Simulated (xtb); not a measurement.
Relaxation of C2H4F2Si2 (intended: SMILES F[SiH2]C1=C[Si@@H]1F; every atom displaced at random, sigma 0.30 A). Method: GFN2-xTB as run in xtb.

```bash
xtb start.xyz --gfn 2 --chrg 0 --uhf 0 --ohess vtight --cycles 600 --iterations 500
```

```xyz
10

F     -1.544188     0.654768    -1.990167
Si     0.227841     1.243999    -1.423636
C      0.460013     0.084846     0.128306
C     -0.997915    -0.439530     1.235965
Si     0.150515    -1.380211     0.803773
F      1.736700    -0.957905     1.733721
H      1.606664    -0.057287    -2.076107
H     -0.006434     2.823876    -0.499499
H     -1.485520     0.124509     1.820891
H     -0.147705    -2.097130     0.266684
```

Output:

```
   -------------------------------------------------
          |                Calculation Setup                |
           -------------------------------------------------

          program call               : xtb start.xyz --gfn 2 --chrg 0 --uhf 0 --ohess vtight --cycles 600 --iterations 500
          coordinate file            : start.xyz


molecular fragmentation (1/2 indicates fragments):
1111112211
# atoms in fragment 1/2:     8     2
 fragment masses (1/2) :      120.21        2.02
CMA distance (Bohr)    :   3.979
constraining FC (au)   :  0.0500

           -------------------------------------------------
          |                 G F N 2 - x T B                 |
           -------------------------------------------------

        Reference                      10.1021/acs.jctc.8b01176
      * Hamiltonian:
        H0-scaling (s, p, d)           1.850000    2.230000    2.230000
        zeta-weighting                 0.500000
      * Dispersion:
        s8                             2.700000
        a1                             0.520000
        a2                             5.000000
        s9                             5.000000
      * Repulsion:
        kExp                           1.500000    1.000000
        rExp                           1.000000
      * Coulomb:
        alpha                          2.000000
        third order                    shell-resolved
        anisotropic                    true
        a3                             3.000000
        a5                             4.000000
        cn-shift                       1.200000
        cn-exp                         4.000000
        max-rad                        5.000000


          ...................................................
          :                      SETUP                      :
          :.................................................:
          :  # basis functions                  40          :
          :  # atomic orbitals                  38          :
          :  # shells                           18          :
          :  # electrons                        34          :
          :  max. iterations                   500          :
          :  Hamiltonian                  GFN2-xTB          :
          :  restarted?                      false          :
          :  GBSA solvation                  false          :
          :  PC potential                    false          :
          :  electronic temp.          300.0000000     K    :
          :  accuracy                    1.0000000          :
          :  -> integral cutoff          0.2500000E+02      :
          :  -> integral neglect         0.1000000E-07      :
          :  -> SCF convergence          0.1000000E-05 Eh   :
          :  -> wf. convergence          0.1000000E-03 e    :
          :  Broyden damping             0.4000000          :
          :  net charge                          0          :
          :  unpaired electrons                  0          :
          ...................................................

 iter      E             dE          RMSdq      gap      omega  full diag
   1    -19.0222457 -0.190222E+02  0.975E+00    1.14       0.0  T
   2    -19.1055621 -0.833165E-01  0.621E+00    1.10       1.0  T
   3    -18.5070954  0.598467E+00  0.775E+00    1.64       1.0  T
   4    -18.8548833 -0.347788E+00  0.536E+00    1.21       1.0  T
   5    -19.1223871 -0.267504E+00  0.196E+00    1.04       1.0  T
   6    -19.1534265 -0.310394E-01  0.107E+00    1.08       1.0  T
   7    -19.1565572 -0.313077E-02  0.491E-01    1.05       1.0  T
   8    -19.1557967  0.760588E-03  0.422E-01    1.07       1.0  T
   9    -19.1566766 -0.879955E-03  0.159E-01    1.06       1.0  T
  10    -19.1567344 -0.578074E-04  0.699E-02    1.06       1.0  T
  11    -19.1567562 -0.217795E-04  0.180E-02    1.06       1.8  T
  12    -19.1567570 -0.750718E-06  0.563E-03    1.06       5.6  T
  13    -19.1567570 -0.551214E-08  0.275E-03    1.06      11.5  T
  14    -19.1567570 -0.149170E-07  0.126E-03    1.06      25.1  T
  15    -19.1567570 -0.122167E-09  0.528E-04    1.06      59.9  T
  16    -19.1567570 -0.111244E-08  0.264E-04    1.06     120.0  T

   *** convergence criteria satisfied after 16 iterations ***

         #    Occupation            Energy/Eh            Energy/eV
      -------------------------------------------------------------
         1        2.0000           -0.7909406             -21.5226
       ...           ...                  ...                  ...
        11        2.0000           -0.4536573             -12.3446
        12        2.0000           -0.4373527             -11.9010
        13        2.0000           -0.4307821             -11.7222
        14        2.0000           -0.4261805             -11.5970
        15        2.0000           -0.4003980             -10.8954
        16        2.0000           -0.3831299             -10.4255
[...]

Topologies differ in total number of bonds
Writing topology from bond orders to xtbtopo.mol

molecular dipole:
                 x           y           z       tot (Debye)
 q only:       -0.455       0.286       0.544
   full:       -0.473       0.276       0.611       2.086
molecular quadrupole (traceless):
                xx          xy          yy          xz          yz          zz
 q only:       -0.418       4.209       3.677      -3.330      -0.341      -3.259
  q+dip:       -1.867       4.515       6.720      -4.311      -0.711      -4.853
   full:       -1.069       4.746       5.412      -3.907      -0.536      -4.342

           -------------------------------------------------
          |                Geometry Summary                 |
           -------------------------------------------------

      molecular mass/u    :      122.2210385
   center of mass at/Å    :        0.1707383      -0.3537314      -0.1481291
  moments of inertia/u·Å² :        0.1040431E+03   0.4534823E+03   0.5025484E+03
rotational constants/cm⁻¹ :        0.1620255E+00   0.3717374E-01   0.3354430E-01

 * 10 selected distances

     #   Z          #   Z                                           value/Å
     1   9 F        2  14 Si                                      1.6146597
     2  14 Si       3   6 C                                       1.8669010
     3   6 C        4   6 C                                       1.3533242
     3   6 C        5  14 Si                                      1.8746110 (max)
     4   6 C        5  14 Si                                      1.8439681
     5  14 Si       6   9 F                                       1.6144844
     2  14 Si       7   1 H                                       1.4555825
     2  14 Si       8   1 H                                       1.4560729
     4   6 C        9   1 H                                       1.0759407 (min)
     5  14 Si      10   1 H                                       1.4350226

 * 5 distinct bonds (by element types)

   Z      Z             #   av. dist./Å        max./Å        min./Å
   1 H    6 C           1     1.0759407     1.0759407     1.0759407
   6 C    6 C           1     1.3533242     1.3533242     1.3533242
   1 H   14 Si          3     1.4488927     1.4560729     1.4350226
   6 C   14 Si          3     1.8618267     1.8746110     1.8439681
   9 F   14 Si          2     1.6145720     1.6146597     1.6144844

           -------------------------------------------------
          |               Frequency Printout                |
           -------------------------------------------------
 projected vibrational frequencies (cm⁻¹)
eigval :       -0.00    -0.00    -0.00     0.00     0.00     0.00
eigval :       25.09    93.07   116.25   201.90   248.41   282.82
eigval :      431.08   443.47   497.87   566.67   643.94   716.24
eigval :      724.89   745.80   759.85   799.16   846.50   932.74
eigval :     1062.26  1564.50  2308.54  2329.97  2497.07  3058.85
 reduced masses (amu)
   1: 19.32   2: 20.88   3: 19.88   4: 18.60   5: 21.31   6: 21.40   7: 16.78   8: 18.02
   9: 19.01  10: 18.12  11: 13.28  12: 14.46  13: 17.02  14:  6.78  15:  7.76  16:  3.01
  17:  2.57  18:  4.80  19:  5.38  20: 13.96  21:  2.83  22: 21.23  23: 15.82  24: 18.19
  25:  6.62  26: 12.01  27:  2.21  28:  1.50  29:  1.92  30:  1.96
 IR intensities (km·mol⁻¹)
   1:  0.68   2:  0.03   3:  0.32   4:  0.72   5:  0.10   6:  0.26   7:  2.99   8:  0.10
   9: 12.07  10: 23.35  11:  7.94  12: 14.94  13: 42.67  14: 35.57  15:134.20  16: 39.36
  17:103.61  18:163.75  19: 85.09  20:113.79  21:245.21  22:206.94  23:125.56  24:246.11
  25:  5.63  26: 72.06  27:392.43  28:153.54  29:229.31  30: 55.72
 Raman intensities (Ä⁴*amu⁻¹)
   1:  0.00   2:  0.00   3:  0.00   4:  0.00   5:  0.00   6:  0.00   7:  0.00   8:  0.00
   9:  0.00  10:  0.00  11:  0.00  12:  0.00  13:  0.00  14:  0.00  15:  0.00  16:  0.00
  17:  0.00  18:  0.00  19:  0.00  20:  0.00  21:  0.00  22:  0.00  23:  0.00  24:  0.00
  25:  0.00  26:  0.00  27:  0.00  28:  0.00  29:  0.00  30:  0.00
 output can be read by thermo (or use thermo option).
 writing <g98.out> molden fake output.
 recommended (thermochemical) frequency scaling factor: 1.0
           -------------------------------------------------
          |             Thermodynamic Functions             |
           -------------------------------------------------
Molecule has no symmetry elements
It seems to be the C1 point group

c1  symmetry found (for desy threshold:  0.10E+00) used in thermo

          ...................................................
          :                      SETUP                      :
          :.................................................:
          :  # frequencies                          24      :
          :  # imaginary freq.                       0      :
          :  linear?                             false      :
          :  only rotor calc.                    false      :
          :  symmetry                               c1      :
          :  rotational number                       1      :
          :  scaling factor                  1.0000000      :
          :  rotor cutoff                   50.0000000 cm⁻¹ :
          :  imag. cutoff                  -20.0000000 cm⁻¹ :
          :.................................................:

    mode    ω/cm⁻¹     T·S(HO)/kcal·mol⁻¹    T·S(FR)/kcal·mol⁻¹   T·S(vib)
   ------------------------------------------------------------------------
       1     25.09    -1.84368 (  5.97%)    -1.26021 ( 94.03%)    -1.29502
       2     93.07    -1.07171 ( 92.31%)    -0.87234 (  7.69%)    -1.05638
       3    116.25    -0.94266 ( 96.69%)    -0.80647 (  3.31%)    -0.93816
       4    201.90    -0.63081 ( 99.63%)    -0.64301 (  0.37%)    -0.63086
       5    248.41    -0.51932 ( 99.84%)    -0.58160 (  0.16%)    -0.51942
       6    282.82    -0.45215 ( 99.90%)    -0.54317 (  0.10%)    -0.45224
   ------------------------------------------------------------------------

   temp. (K)  partition function   enthalpy   heat capacity  entropy
                                   cal/mol     cal/K/mol   cal/K/mol   J/K/mol
 298.15  VIB   330.                 3477.608     21.330     21.284
         ROT  0.372E+06              888.752      2.981     28.471
         INT  0.123E+09             4366.360     24.311     49.755
         TR   0.131E+28             1481.254      4.968     40.298
         TOT                        5847.6140    29.2788    90.0524   376.7791

       T/K    H(0)-H(T)+PV         H(T)/Eh          T*S/Eh         G(T)/Eh
   ------------------------------------------------------------------------
    298.15    0.931877E-02    0.592037E-01    0.427868E-01    0.164169E-01
   ------------------------------------------------------------------------

         :::::::::::::::::::::::::::::::::::::::::::::::::::::
         ::                  THERMODYNAMIC                  ::
         :::::::::::::::::::::::::::::::::::::::::::::::::::::
         :: total free energy         -19.246233322020 Eh   ::
         ::.................................................::
         :: total energy              -19.262650216498 Eh   ::
         :: zero point energy           0.049884913042 Eh   ::
         :: G(RRHO) w/o ZPVE           -0.033468018564 Eh   ::
         :: G(RRHO) contrib.            0.016416894478 Eh   ::
         :::::::::::::::::::::::::::::::::::::::::::::::::::::

optimized geometry written to: xtbopt.xyz


           -------------------------------------------------
          | TOTAL ENERGY              -19.262650216498 Eh   |
          | TOTAL ENTHALPY            -19.203446537334 Eh   |
          | TOTAL FREE ENERGY         -19.246233322020 Eh   |
          | GRADIENT NORM               0.000076834723 Eh/α |
          | HOMO-LUMO GAP               2.731816724377 eV   |
           -------------------------------------------------
```

Outcome: the intended bonds are there; minimum. Another start of this set ends 1.30 eV lower at this level (F[SiH2]C#C[SiH2]F; C2). Bonds are judged by distance (1.2 times the sum of covalent radii, 1.32 for bridging hydrogen, 1.5 where pieces are held stiffly; atoms across a flat four-ring of two O, N, S or halogen bridges, and doubly bridged s-block atoms, are not joined).
